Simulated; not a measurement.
`N[CH]([SiH3])[GeH3]` + `[NH2][GeH2][F]` → `[F][GeH2][NH][GeH3]` + `NC[SiH3]`  (ligand exchange at a Ge–C bond)

Gas-phase electronic energies from the program, PBE0-D4/def2-TZVP geometries. CCSD(T)/CBS is the MP2 limit (def2-TZVPP, def2-QZVPP) plus CCSD(T) − MP2 in def2-TZVPP, frozen cores. DFT in def2-TZVPP. B3LYP here is the variant with VWN-RPA as its local correlation; programs differ in this. For Ge outer-core shells are correlated without core-valence functions, which leaves a few kJ/mol of doubt a bond. Scalar relativity is left out up to krypton. One conformer a species, not always the lowest.

```tsv
level	ΔE (kJ/mol)	difference from CCSD(T)/CBS
PBE-D4	-14.8	5.1
r2SCAN-D4	-19.7	0.2
B3LYP-D4	-22.4	-2.5
ωB97X-V	-23.3	-3.4
B2PLYP	-26.0	-6.1
PBE	-17.3	2.6
r2SCAN	-20.4	-0.5
B3LYP	-26.5	-6.6
HF/def2-TZVPP	-40.7	-20.8
MP2/def2-TZVPP	-21.8	-1.9
SCS-MP2/def2-TZVPP	-26.8	-6.9
CCSD(T)/def2-TZVPP	-23.1	-3.2
HF/def2-QZVPP	-41.9	-22.0
MP2/def2-QZVPP	-20.4	-0.5
SCS-MP2/def2-QZVPP	-25.6	-5.7
MP2/CBS(def2)	-18.6	1.3
CCSD(T)/CBS	-19.9	0
```

Largest T1 diagnostic among the species: 0.012.

In def2-TZVPP, CCSD(T) changes the Hartree–Fock value by +17.6 kJ/mol (the triples alone add +2.1 kJ/mol) and MP2 changes it by +18.9 kJ/mol. The D4 term adds +4.1 kJ/mol with B3LYP and +2.2 kJ/mol with PBE0; it sums over pairs of atoms, weighted by their polarisabilities, and B3LYP, whose exchange is more repulsive, gets the larger term.

CCSD(T)/CBS has its own doubt, a few kJ/mol and more with outer-core shells, so smaller differences from it don't rank the levels.

Wall-clock times of runs on species here (7 to 13 atoms): PBE-D4/def2-TZVPP single point (4 runs), 1.8 to 3.4 s each on 2 to 4 threads; PBE0-D4/def2-TZVP vibrational analysis (3 runs), 46 to 81 s each on 2 threads, plus one NVIDIA H100 GPU for one of the runs. They ran on various AMD EPYC, Arm Neoverse and Intel Xeon processors. The hosts and some GPUs were shared, and the program was a development build.
